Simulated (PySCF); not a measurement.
**How the electrostatic solvation energy scales with the dielectric constant**

System: H2FInO, singlet, geometry from GFN2-xTB (such geometries of metal compounds can be far from the true shape) (core potentials on In). Level: PySCF with PBE0/def2-SVP. Sums are taken with unrounded values, so a last digit can differ.

IEF-PCM at a fixed geometry gives E(solvent) - E(gas) = -10.56 kcal/mol in water (ε = 78.3553). Other solvents: tetrahydrofuran (ε = 7.4257), n-hexane (ε = 1.8819).

Problem. Estimate the other solvents by scaling with f(ε) = (ε - 1)/(2ε + 1) (Onsager, for a dipole).

Solution. f = 0.4905 for water; each estimate is -10.56 × f(ε)/0.4905.
| solvent | f(ε) | estimate (kcal/mol) | IEF-PCM run (kcal/mol) |
|---|---|---|---|
| tetrahydrofuran | 0.4054 | -8.72 | -8.70 |
| n-hexane | 0.1851 | -3.98 | -3.94 |
The scaling leaves out higher multipoles, the cavity's shape and the solute's polarisation. Cavity and dispersion terms are in neither column.
